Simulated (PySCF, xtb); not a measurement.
**CH3ClSi2: which of two structures lies lower**

Structure X: `[Si]=C[SiH2]Cl`, a singlet. Structure Y: a singlet given by its coordinates. Both are isolated molecules in the gas phase, relaxed with BLYP-D3(BJ)/def2-SVP; the shapes shown needn't be the lowest conformers.

X (Å):

```xyz
7

C     0.7212   -0.8103    1.5314
Cl   -2.0980   -1.4626    0.5327
Si   -0.4530   -0.9482    2.8279
Si   -0.0493   -1.0947   -0.1010
H     1.7942   -0.5815    1.6569
H    -0.1252    0.0594   -1.0559
H     0.3588   -2.3155   -0.8707
```

Y (Å):

```xyz
7

C     0.6605   -0.3864    0.0343
Cl   -1.6988   -0.0061    2.4420
Si   -0.2168   -1.0972    1.4346
Si   -0.1867   -1.4294   -1.1223
H     0.4365   -1.9654    2.4574
H     1.4049    0.4136   -0.0587
H    -0.9775   -2.1235    0.4765
```

Close contacts (Å): C1–Si3 1.80, C1–Si4 1.77, Cl2–Si3 2.10, Si3–Si4 2.58, C1–H6 1.10, Si3–H5 1.49, Si3–H7 1.60, Si4–H7 1.91.

Q: Which of the two would you expect CCSD(T)/def2-SVP + ΔMP2/def2-TZVPP electronic energies to favour?

A: CCSD(T)/def2-SVP + ΔMP2/def2-TZVPP gives E(Y) − E(X) = +0.014 eV, slightly favouring structure X, which is too small a margin to settle the true order.

Level by level:

```json
{"level": "BLYP-D3(BJ)/def2-SVP", "geometry": "BLYP-D3(BJ)/def2-SVP", "E(Y) − E(X) (eV)": "+0.084", "departure from the last row (eV)": "+0.070", "job, with rough time for the two": "optimisation, 76 s"}
{"level": "HF/def2-SVP", "geometry": "BLYP-D3(BJ)/def2-SVP", "E(Y) − E(X) (eV)": "+0.289", "departure from the last row (eV)": "+0.275", "job, with rough time for the two": "part of the CCSD(T) run"}
{"level": "MP2/def2-SVP", "geometry": "BLYP-D3(BJ)/def2-SVP", "E(Y) − E(X) (eV)": "+0.019", "departure from the last row (eV)": "+0.005", "job, with rough time for the two": "part of the CCSD(T) run"}
{"level": "CCSD(T)/def2-SVP", "geometry": "BLYP-D3(BJ)/def2-SVP", "E(Y) − E(X) (eV)": "+0.058", "departure from the last row (eV)": "+0.044", "job, with rough time for the two": "single point"}
{"level": "CCSD(T)/def2-SVP + ΔMP2/def2-TZVPP", "geometry": "BLYP-D3(BJ)/def2-SVP", "E(Y) − E(X) (eV)": "+0.014", "departure from the last row (eV)": "", "job, with rough time for the two": "single point, 39 s"}
```

The largest departure from CCSD(T)/def2-SVP + ΔMP2/def2-TZVPP is that of HF/def2-SVP, 0.275 eV. No reliable frequencies are at hand for Y, so it isn't confirmed as a minimum. Levels run at GFN2-xTB geometries aren't shown. The last row adds to CCSD(T) the change of the MP2 difference between the two basis sets, here −0.044 eV.

The correlated steps freeze 16 core orbitals. Programs: PySCF 2.14.0, xtb 6.7.1; the last row on 2 threads of Arm Neoverse V2 on a shared host.

Wall times with 7 atoms in the input: PySCF (9 runs), 0.66 s to 3.9 min each. They ran on 2 threads of Arm Neoverse V2. The machines were shared with other jobs, which can slow a run.
